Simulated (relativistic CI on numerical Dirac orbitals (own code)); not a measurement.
**Radial parameters of Db XXXIII**

Computed by Dirac-Coulomb-Breit CI, KLI orbitals optimised for each configuration, a model potential for QED, unscaled Slater integrals (own radial code, finite nucleus).

Slater integrals F^k, G^k are unscaled and averaged over j, outside the closed core [Kr] 4d10 4f14; ζ comes from projecting the Hamiltonian with its Breit term on Σ l·s of the shell.

- 5s2.5p6.5d5: F^2(5d,5d) = 174880, F^4(5d,5d) = 121190, ζ(5d) = 83610 cm⁻¹; <r>(5d) = 0.5937, <r^2>(5d) = 0.3964 (bohr units).
- 5s2.5p6.5d4.5f: F^2(5d,5d) = 174900, F^4(5d,5d) = 121190, ζ(5d) = 83813, F^2(5d,5f) = 166370, F^4(5d,5f) = 114050, G^1(5d,5f) = 205490, G^3(5d,5f) = 132620, G^5(5d,5f) = 97284, ζ(5f) = 14591 cm⁻¹; <r>(5d) = 0.5936, <r^2>(5d) = 0.3962, <r>(5f) = 0.633, <r^2>(5f) = 0.4542 (bohr units).
- 5s2.5p5.5d6: ζ(5p) = 840040, F^2(5d,5d) = 174950, F^4(5d,5d) = 121240, F^2(5p,5d) = 180310, G^1(5p,5d) = 222020, G^3(5p,5d) = 142150, ζ(5d) = 83923 cm⁻¹; <r>(5p) = 0.544, <r^2>(5p) = 0.332, <r>(5d) = 0.5934, <r^2>(5d) = 0.396 (bohr units).

Question: Give the Racah parameters of the d shell in 5s2.5p6.5d5.

Answer: B = F²/49 − 5F⁴/441 = 2195 cm⁻¹ and C = 35F⁴/441 = 9618 cm⁻¹.

Averages of the first 10 configurations, taken without configuration mixing, which lowers the lowest level and can move excited configurations by several eV; other configurations of the list can lie among them:

```csv
Configuration,Parity,States,Average energy above the lowest level (eV)
5s2.5p6.5d5,even,252,53.7
5s2.5p6.5d4.5f,odd,2940,247.5
5s2.5p5.5d6,odd,1260,271.4
5s2.5p6.5d3.5f.6s,odd,3360,471.9
5s2.5p6.5d4.6p,odd,1260,364.9
5s2.5p6.5d3.6s.6p,odd,1440,589.5
5s2.5p6.5d3.6s2,even,120,503.7
5s2.5p6.5d2.5f.6s2,odd,630,700.2
5s2.5p6.5d2.6s2.6p,odd,270,818.2
5p6.5d7,even,120,905.4
```

The run behind this took 1.2 s of wall time on one thread of Arm Neoverse V2. The host was shared with other jobs, which can slow a run.
